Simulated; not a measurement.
Several starts with the same atoms were relaxed. [O2Si]−. Multiplicity 2 throughout.

Atoms are numbered as in this geometry, which each start damages in one way:

```xyz
3

O      1.4133    -0.2191     0.0233
Si     0.0022     0.4238     0.0013
O     -1.4155    -0.2047    -0.0246
```
Charge -1, spin multiplicity 2.

The numbers are results of PBE/def2-TZVPD, unrestricted, not measurements.

```json
[
 {"": "A", "start": "bond O1-Si2 stretched by 1.4 A", "first stationary point": "minimum", "final structure": "same bonds", "point group": "C2v", "ΔE (kcal/mol)": "0.0"},
 {"": "B", "start": "positions of Si2 and O3 exchanged", "first stationary point": "minimum", "final structure": "lost O–Si; formed O–O (bonds: 1 O–O, 1 O–Si)", "point group": "Cs", "ΔE (kcal/mol)": "118.1"},
 {"": "C", "start": "every atom displaced at random, sigma 0.20 A", "first stationary point": "minimum", "final structure": "same bonds", "point group": "C2v", "ΔE (kcal/mol)": "0.0"},
 {"": "D", "start": "every atom displaced at random, sigma 0.10 A", "first stationary point": "minimum", "final structure": "same bonds", "point group": "C2v", "ΔE (kcal/mol)": "0.0"},
 {"": "E", "start": "every atom displaced at random, sigma 0.30 A", "first stationary point": "minimum", "final structure": "same bonds", "point group": "C2v", "ΔE (kcal/mol)": "0.0"},
 {"": "F", "start": "all coordinates scaled by 1.25", "first stationary point": "minimum", "final structure": "same bonds", "point group": "C2v", "ΔE (kcal/mol)": "0.0"},
 {"": "G", "start": "all coordinates scaled by 0.88", "first stationary point": "minimum", "final structure": "same bonds", "point group": "C2v", "ΔE (kcal/mol)": "0.0"}
]
```

ΔE is the electronic energy of the final structure above the lowest one found. Bonds are judged by distance (1.2 times the sum of covalent radii, 1.32 for bridging hydrogen, 1.5 where pieces are held stiffly; atoms across a flat four-ring of two O, N, S or halogen bridges, and doubly bridged s-block atoms, are not joined). These are local relaxations, not a global search.
